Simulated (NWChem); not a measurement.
|  | SMILES | formula | geometry optimised at |
|---|---|---|---|
| A | [Cl][Be][I] | BeICl | PBE0/def2-SVP |
| B | [CH3][AlH][I] | CH4AlI | PBE0/def2-SVP |
| C | [NH3]->[Au][F] | AuNH3F | PBE0/def2-SVP |
| D | [NH]=[V]([NH2])([F])[F] | VN2H3F2 | PBE-D3(BJ)/def2-SVP |

**Question.** Rank by dipole moment, lowest first, as NWChem gives it at BHandHLYP/def2-SVP; def2 core potentials past Kr. Flexible species stand in one conformer each, which need not be the lowest.

**Answer.** A (0.34 D), B (1.95 D), D (3.42 D), C (8.89 D)
